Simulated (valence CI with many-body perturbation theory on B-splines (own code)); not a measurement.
Values are calculated unless marked as measured or tabulated.
# Db72+: what each term of the Hamiltonian does

Level of theory: configuration interaction combined with many-body perturbation theory (CI+MBPT): five valence electrons over a frozen Dirac-Fock core [Ar] 3d10, radial functions for each j: 9 s, 9 p, 8 d, 6 f, 3 g, 1 h, with the one-electron correlation potential Σ1 (screened to all orders), the two-electron term Σ2, the three-electron term Σ3, Breit, model QED; selected single and double excitations, second order for the rest (own B-spline code, finite nucleus).

No measured spectrum was set against this ion. As an estimate, large intervals hold to a few tenths of a per cent, small ones and those within an open d or f shell to about a per cent. Among the levels kept, up to 560 cm⁻¹ of a level comes from second order outside the variational space, and about a tenth of that is noise between levels of different J, which matters for small intervals.

Each rung adds one term. CI alone is the Dirac-Coulomb CI over the frozen core; QED comes last and gives the full result, which names the levels. Energies are above (4s^2 4p1/2^2 4p3/2) J=3/2 on the same rung, in eV.

Levels are named by their leading jj configuration (3d3/2^4 stands for four electrons in 3d with j = 3/2), which in mixed levels can hold well under half, so a name can repeat and another be missing. Letters in brackets count levels of one name in rising energy.

| Level | CI alone | + Σ1 | + Σ2 | + Σ3 | + Breit | Full |
| --- | --- | --- | --- | --- | --- | --- |
| (4s^2 4p1/2^2 4d3/2) J=3/2 | 273.1 | 272.7 | 272.3 | 272.3 | 272.0 | 270.6 |
| (4s^2 4p1/2^2 4d5/2) J=5/2 | 411.3 | 411.2 | 410.3 | 410.3 | 407.9 | 406.7 |
| (4s^2 4p1/2 4p3/2^2) J=3/2 | 644.2 | 644.9 | 645.6 | 645.6 | 638.7 | 638.8 |
| (4s^2 4p1/2 4p3/2^2) J=5/2 | 652.3 | 653.1 | 653.7 | 653.7 | 646.5 | 646.6 |
| (4s^2 4p1/2 4p3/2^2) J=1/2 | 664.1 | 664.8 | 665.3 | 665.3 | 658.4 | 658.5 |
| (4s^2 4p1/2^2 4f5/2) J=5/2 | 704.5 | 704.2 | 703.3 | 703.0 | 699.7 | 698.3 |
| (4s^2 4p1/2^2 4f7/2) J=7/2 | 748.1 | 748.0 | 747.1 | 746.8 | 742.2 | 740.9 |
| (4s 4p1/2^2 4p3/2^2) J=5/2 | 836.5 | 837.0 | 837.5 | 837.6 | 834.9 | 830.3 |
| (4s 4p1/2^2 4p3/2^2) J=1/2 | 862.0 | 862.5 | 862.5 | 862.6 | 860.0 | 855.5 |
| (4s 4p1/2^2 4p3/2^2) J=3/2 | 864.1 | 864.6 | 864.4 | 864.4 | 861.5 | 857.2 |
| (4s^2 4p1/2 4p3/2 4d3/2) J=5/2 [a] | 915.3 | 915.6 | 916.0 | 916.0 | 908.5 | 907.1 |
| (4s^2 4p1/2 4p3/2 4d3/2) J=3/2 [a] | 917.0 | 917.3 | 917.5 | 917.6 | 910.2 | 908.8 |
| (4s^2 4p1/2 4p3/2 4d3/2) J=1/2 [a] | 916.7 | 917.0 | 917.4 | 917.5 | 910.2 | 908.8 |
| (4s^2 4p1/2 4p3/2 4d3/2) J=7/2 | 924.7 | 924.9 | 925.3 | 925.3 | 917.5 | 916.2 |
| (4s^2 4p1/2 4p3/2 4d3/2) J=5/2 [b] | 950.1 | 950.4 | 949.6 | 949.6 | 942.1 | 940.8 |
| (4s^2 4p1/2 4p3/2 4d3/2) J=3/2 [b] | 954.6 | 954.9 | 953.7 | 953.7 | 946.6 | 945.0 |
| (4s^2 4p1/2 4p3/2 4d3/2) J=1/2 [b] | 955.4 | 955.7 | 954.7 | 954.7 | 947.5 | 946.0 |
| (4s^2 4p1/2 4p3/2 4d5/2) J=7/2 [a] | 1039.8 | 1040.3 | 1040.7 | 1040.8 | 1031.4 | 1030.3 |
| (4s^2 4p1/2 4p3/2 4d5/2) J=9/2 | 1049.9 | 1050.5 | 1050.8 | 1050.8 | 1041.1 | 1040.0 |
| (4s^2 4p1/2 4p3/2 4d5/2) J=3/2 [a] | 1052.1 | 1052.7 | 1052.6 | 1052.6 | 1043.4 | 1042.3 |
| (4s^2 4p1/2 4p3/2 4d5/2) J=5/2 [a] | 1055.5 | 1056.1 | 1056.0 | 1056.0 | 1046.5 | 1045.4 |
| (4s^2 4p1/2 4p3/2 4d5/2) J=5/2 [b] | 1070.8 | 1071.3 | 1070.4 | 1070.4 | 1061.2 | 1060.0 |
| (4s^2 4p1/2 4p3/2 4d5/2) J=7/2 [b] | 1074.0 | 1074.5 | 1073.9 | 1073.8 | 1064.2 | 1063.1 |
| (4s^2 4p1/2 4p3/2 4d5/2) J=3/2 [b] | 1077.7 | 1078.2 | 1077.8 | 1077.7 | 1068.5 | 1067.4 |
| (4s^2 4p1/2 4p3/2 4d5/2) J=1/2 | 1079.6 | 1080.2 | 1079.5 | 1079.5 | 1070.4 | 1069.3 |
| (4s 4p1/2^2 4p3/2 4d3/2) J=5/2 [a] | 1106.2 | 1106.2 | 1106.5 | 1106.7 | 1103.7 | 1097.6 |
| (4s 4p1/2^2 4p3/2 4d3/2) J=3/2 [a] | 1107.0 | 1107.0 | 1107.2 | 1107.4 | 1104.6 | 1098.5 |
| (4s 4p1/2^2 4p3/2 4d3/2) J=1/2 [a] | 1107.5 | 1107.5 | 1107.8 | 1107.9 | 1105.3 | 1099.2 |
| (4s 4p1/2^2 4p3/2 4d3/2) J=7/2 | 1115.7 | 1115.7 | 1116.0 | 1116.1 | 1112.9 | 1106.8 |
| (4s 4p1/2^2 4p3/2 4d3/2) J=3/2 [b] | 1131.0 | 1131.1 | 1130.7 | 1130.8 | 1127.8 | 1121.8 |
| (4s 4p1/2^2 4p3/2 4d3/2) J=5/2 [b] | 1138.9 | 1138.9 | 1138.3 | 1138.3 | 1135.3 | 1129.3 |

Task: How does the ionisation energy move along the ladder, and which term matters most?

Result: CI alone 5540.9, + Σ1 5542.7, + Σ2 5543.4, + Σ3 5543.0, + Breit 5537.4, + QED 5536.3 eV. The largest step is Breit, -5.5 eV. NIST lists 5530 ± 70 eV (theoretical).

Run time: the run behind this took 3.8 min of wall time on one thread of Intel Xeon Platinum 8488C (Sapphire Rapids). The host was shared with other jobs.
